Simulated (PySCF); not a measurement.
Geometry (Å), atoms numbered from 1 in this order:
```xyz
20

Zr    0.2361    0.2859   -1.5855
C     2.0271   -1.6248    0.7301
C     0.9622   -0.5812    0.6368
C    -0.4371   -0.8055    0.5376
C    -1.1130    0.4445    0.4961
C    -2.5896    0.6545    0.4052
C    -0.1157    1.4530    0.5662
C     1.1523    0.8265    0.6493
H     2.9666   -1.2778    0.2787
H     2.2262   -1.8703    1.7858
H     1.7257   -2.5532    0.2244
H    -0.9175   -1.7823    0.4861
H    -3.0284    0.7167    1.4143
H    -2.8285    1.5870   -0.1248
H    -3.0805   -0.1763   -0.1212
H    -0.3004    2.5263    0.5345
H     2.1165    1.3329    0.6894
Cl    2.4719    0.2794   -2.3477
Cl   -0.8079    2.1616   -2.5681
Cl   -0.8034   -1.5827   -2.5879
```

- structure optimised with PBE0-D3(BJ)/def2-SVP
- shieldings: GIAO KT2/pcSseg-1 (def2-TZVP on Zr)
- run in PySCF 2.14.0 with density-fitted response routines
- scalar relativity only through the core potential, gas phase, one conformer, rapidly exchanging positions averaged

References, each an isolated molecule treated in the same way: 13C (183.22 ppm), 1H (31.18 ppm) against TMS; 35Cl (942.74 ppm) against HCl.

```json
{"atoms": "H16/H17", "nucleus": "1H", "count": "2", "δ (ppm)": "6.22"}
{"atoms": "C3/C5", "nucleus": "13C", "count": "2", "δ (ppm)": "?"}
{"atoms": "H12", "nucleus": "1H", "count": "1", "δ (ppm)": "6.12"}
{"atoms": "Cl18/Cl19/Cl20", "nucleus": "35Cl", "count": "3", "δ (ppm)": "472"}
{"atoms": "C2/C6", "nucleus": "13C", "count": "2", "δ (ppm)": "18.3"}
{"atoms": "H9/H10/H11/H13/H14/H15", "nucleus": "1H", "count": "6", "δ (ppm)": "2.31"}
{"atoms": "C4", "nucleus": "13C", "count": "1", "δ (ppm)": "?"}
{"atoms": "C7/C8", "nucleus": "13C", "count": "2", "δ (ppm)": "112.3"}
```

Task: Fill in the missing shifts.

Result: 
- C3/C5: 126.5 ppm, carbon bonded to 3 C, Zr
- C4: 112.4 ppm, carbon bonded to 2 C, Zr, H

Zr is described by an effective core potential, so it has no shielding of its own here; spin–orbit effects on the atoms bonded to it, which can be large, are absent, and the values of these neighbours are rough. Shifts are as computed, not scaled to solution data. Of 1309 compounds with measured shifts, 239 miss one by over three times the rms of a fit or turn the order of signals round; such compounds aren't used in these exercises. The averaged Cl atoms aren't alike in the static structure (σ from 459 to 487 ppm); the average presumes fast exchange among these sites.

Cost: the KT2/pcSseg-1 Zr:def2-TZVP NMR shielding run behind this (20 atoms in its input) took 4.1 min (wall time) on one thread of Arm Neoverse N1, with a peak memory of 1.4 GiB. The host was shared with other jobs, which can slow a run.
